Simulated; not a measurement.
**Ligand exchange: CH2F2 + GaH2I → CHF2I + GaH3**

Species: CH2F2 (difluoromethane) `FCF`, singlet; GaH2I `[GaH2][I]`, singlet; CHF2I `FC(F)I`, singlet; GaH3 `[GaH3]`, singlet. The partners trade H for I: C–H and Ga–I bonds give way to C–I and Ga–H.

Shapes, held fixed at every level: PBE0-D4/def2-TZVP. Programs: an electronic-structure code. The zero-point and thermal change to 298 K, harmonic and unscaled (PBE0-D4/def2-TZVP), is -14.2 kJ/mol.

| level | kind | ΔH(298 K) (kJ/mol) | less CCSD(T)/def2-TZVPP | core time (sum over the molecules) |
| --- | --- | --- | --- | --- |
| PBE-D4/def2-TZVPP | GGA | +173.9 | -16.4 | 8.2 s |
| r2SCAN-D4/def2-TZVPP | meta-GGA | +182.1 | -8.2 | 13 s |
| PBE0-D4/def2-TZVPP | global hybrid | +188.0 | -2.3 | 8 s |
| wB97X-V/def2-TZVPP | range-separated hybrid | +185.3 | -5.0 | 21 s |
| CCSD(T)/def2-SVP | coupled cluster or CI | +200.6 | +10.3 | 11 s |
| CCSD/def2-SVP | coupled cluster or CI | +205.2 | +14.9 | – |
| CCSD/def2-TZVPP | coupled cluster or CI | +195.1 | +4.8 | – |
| CCSD(T)/def2-TZVPP | coupled cluster or CI | +190.3 | 0.0 | 1.9 min |

The highest level, CCSD(T)/def2-TZVPP, gives ΔH(298 K) = +190.3 kJ/mol; the levels span +173.9 to +205.2. The column of differences is taken from that level and isn't an error. No measured value is set beside it here. For atoms past krypton def2 sets carry core potentials with scalar relativity. Relativity is left out for Ga unless named. Correlated rows may include outer-core shells of Ga, I, which these sets cover unevenly. Core time is wall time times threads, on shared x86 and Arm servers, and rough.

Time and hardware: 28 timed runs behind this (inputs of 4 to 5 atoms) took 0.3 to 48 s of wall time each (median 1.9 s), on 2 threads (processor not recorded). Of these: PBE0-D4/def2-TZVPP single point (4 runs), 0.45 to 1.7 s each; CCSD(T)/def2-SVP single point (4 runs), 0.3 to 2.9 s each; wB97X-V/def2-TZVPP single point (4 runs), 1.4 to 3.9 s each; PBE0-D4/def2-TZVP vibrational analysis (4 runs), 7 to 48 s each. This isn't a like-for-like benchmark. The program was a development build.
